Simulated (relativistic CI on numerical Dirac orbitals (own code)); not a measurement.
## Sg XLIII: q coefficients and field-shift factors

Method of calculation: Dirac-Coulomb-Breit CI, orbitals from a KLI potential per configuration, derivatives by finite differences, unscaled Slater integrals, QED left out (own radial code, finite nucleus).

Configurations in the expansion (outside the closed core [Kr] 4d10 4f14): 5s2 5p2, 5s 5p3, 5s2 5p 5d, 5p4, 5s2 5d2, 5s2 5p 5f, 5s 5p2 5d, 5s2 5f2. Levels of other configurations are missing.

With x = (α/α₀)² − 1 an excitation energy changes as ω = ω₀ + qx; K = 2q/ω₀ is the relative enhancement. Terms are leading LS components, so labels can repeat. The field-shift factor is F = δν/δ⟨r²⟩ for the transition from the lowest level.

Lowest level 5s2 5p2 3P_0.

```tsv
Level	ω₀ (cm⁻¹)	q (cm⁻¹)	F (GHz/fm²)
5s2 5p2 3P_1	1458808	2.425e+06	-3170
5s2 5p2 1D_2	1486088	2.419e+06	-3160
5s 5p3 3P°_2	2266546	2.658e+06	-17200
5s 5p3 3D°_1	2367681	2.637e+06	-16700
5s2 5p 5d 3F°_2	2680867	2.497e+06	-3020
5s2 5p 5d 3D°_1	2799483	2.471e+06	-3410
5s2 5p2 3P_2	2967063	4.846e+06	-6400
5s2 5p 5d 3P°_2	3006158	2.778e+06	-3200
5s2 5p 5d 3F°_3	3010193	2.776e+06	-2990
5s2 5p2 1S_0	3028178	4.847e+06	-6390
5s 5p2 5d 3D_1	3485068	2.746e+06	-17300
5s 5p2 5d 3D_2	3510211	2.744e+06	-17200
5s 5p3 3D°_2	3693049	5.05e+06	-20200
```

At this charge energies of transitions that change n are usually good to better than 1 %, and those within a shell (Δn = 0) to a few per cent.

(1) Which transition from the lowest level has the largest |K|?

## Answers

(1) 5s2 5p2 3P_1 at 1458808 cm⁻¹, K = 3.32.
